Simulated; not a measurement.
Reactions of `OBNCO`.

Computed with an electronic-structure code on PBE0-D4/def2-TZVP structures; ΔE is electronic, products minus reactants. CCSD(T)/CBS adds triple-zeta CCSD(T) − MP2 to the extrapolated MP2 energy (def2 sets, frozen cores). Small cases extrapolate CCSD(T) itself. Functionals use def2-TZVPP. No spin–orbit coupling; open shells (•) take unrestricted orbitals. Spin–orbit coupling would lower the free atoms: a little for B, C, O. One conformer a species, not always the lowest.

```csv
reaction,r2SCAN-D4 (eV),ωB97X-V (eV),PBE0-D4 (eV),CCSD(T)/CBS(def2) (eV)
`OBNCO` + `S[SiH2]S` → `OCS[SiH2]S` + `NBO`,-0.19,-0.11,-0.18,-0.15
`OBNCO` + H₂S → `OBNCS` + H₂O,-0.14,-0.10,-0.17,-0.19
`OBNCO` → B• + C• + 6 H• + N• + 2 O•,44.99,45.00,44.98,44.86
`OBNCO` + `C#C` → `C#CCO` + `NBO`,-0.30,-0.25,-0.31,-0.24
`OBNCO` + H₂ → `BNCO` + H₂O,0.98,0.91,0.89,0.86
`OBNCO` + CH₄ → `CBNCO` + H₂O,1.19,1.16,1.12,1.10
`OBNCO` + H₂ → `CNBO` + H₂O,-0.82,-0.83,-0.87,-0.91
`OBNCO` + H–F → `OCNBF` + H₂O,-0.20,-0.20,-0.16,-0.17
`OBNCO` + HCl → `OCNBCl` + H₂O,0.30,0.31,0.27,0.26
```

Largest T1 diagnostic: 0.014, for B•.

Extrapolated directly: `OBNCO` → B• + C• + 6 H• + N• + 2 O•; `OBNCO` + `C#C` → `C#CCO` + `NBO`.

Wall-clock times of runs on species here: CCSD(T)/def2-TZVPP single point (18 runs), 0.1 s to 2.7 min each. They ran on 2 to 4 threads of various AMD EPYC, Arm Neoverse and Intel Xeon processors (where recorded), plus one NVIDIA H100 GPU for one of the runs. Some shared hosts and GPUs; development build.
